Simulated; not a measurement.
Reactions of C2H5BO2 (`BOC(C)=O`).

Program: an electronic-structure code. Geometries: PBE0-D4/def2-TZVP. ΔE: electronic, gas phase. CBS: MP2 limit from def2 TZ/QZ plus the TZ coupled-cluster correction, frozen cores. This one scheme is used for every species, atoms too. Functionals use def2-TZVPP. Open shells (•) are unrestricted, without spin–orbit coupling. Spin–orbit coupling would lower the free atoms: a little for B, C, O. For Ge, Se outer-core shells are correlated without core-valence functions, so the limit isn't a true one: a few kJ/mol of doubt a bond, and 10 to 20 or more in all where bonds break to atoms. Scalar relativity is left out up to krypton. Each species was taken in one conformer, which may not be the lowest. Close contacts that the SMILES don't draw, and that count in the energies: O···B 1.73 Å in `BC(=O)CO`.

```json
{"reaction": "`BOC(C)=O` → B• + 2 C• + 5 H• + 2 O•", "CCSD(T)/CBS(def2) (kJ/mol)": "?"}
{"reaction": "`BOC(C)=O` + `O[SiH2][GeH3]` → `BO[SiH2][GeH3]` + `CC(=O)O`", "CCSD(T)/CBS(def2) (kJ/mol)": "-32"}
{"reaction": "`BOC(C)=O` → `C[C]=O`• + `B[O]`•", "CCSD(T)/CBS(def2) (kJ/mol)": "383"}
{"reaction": "`BOC(C)=O` + `O[SiH2]S` → `BO[SiH2]S` + `CC(=O)O`", "CCSD(T)/CBS(def2) (kJ/mol)": "?"}
{"reaction": "`BOC(C)=O` + `C=C=N` → `BN=C=C` + `CC(=O)O`", "CCSD(T)/CBS(def2) (kJ/mol)": "-15"}
{"reaction": "`BOC(C)=O` + H₂Se → `CC(=O)[SeH]` + `BO`", "CCSD(T)/CBS(def2) (kJ/mol)": "0"}
{"reaction": "`BOC(C)=O` + `CCN[SiH2]Cl` → `BN(CC)[SiH2]Cl` + `CC(=O)O`", "CCSD(T)/CBS(def2) (kJ/mol)": "-29"}
{"reaction": "`BOC(C)=O` → `CB(O)C=O`", "CCSD(T)/CBS(def2) (kJ/mol)": "?"}
{"reaction": "`BOC(C)=O` → `BC(=O)CO`", "CCSD(T)/CBS(def2) (kJ/mol)": "219"}
{"reaction": "`BOC(C)=O` + `NCS` → `BNCS` + `CC(=O)O`", "CCSD(T)/CBS(def2) (kJ/mol)": "-49"}
```

(1) Fill in the missing values. (An estimate is asked.)

Largest T1 diagnostic: 0.040, for `B[O]`•, so its coupled-cluster energy is less sure.

Results:

(1) Computed: `BOC(C)=O` → B• + 2 C• + 5 H• + 2 O•: +4167.6 kJ/mol; `BOC(C)=O` + `O[SiH2]S` → `BO[SiH2]S` + `CC(=O)O`: -24.8 kJ/mol; `BOC(C)=O` → `CB(O)C=O`: -30.4 kJ/mol.

Wall times of runs on species here (3 to 15 atoms): PBE0-D4/def2-TZVPP single point (19 runs), 0.56 to 7 s each on 2 to 4 threads, plus one NVIDIA H100 GPU for one of the runs; PBE0-D4/def2-TZVP vibrational analysis (17 runs), 4.5 s to 3.3 min each on 2 to 4 threads. They ran on various AMD EPYC, Arm Neoverse and Intel Xeon processors (where recorded). Some hosts and some GPUs were shared, so the times are rough. The program was a development build.
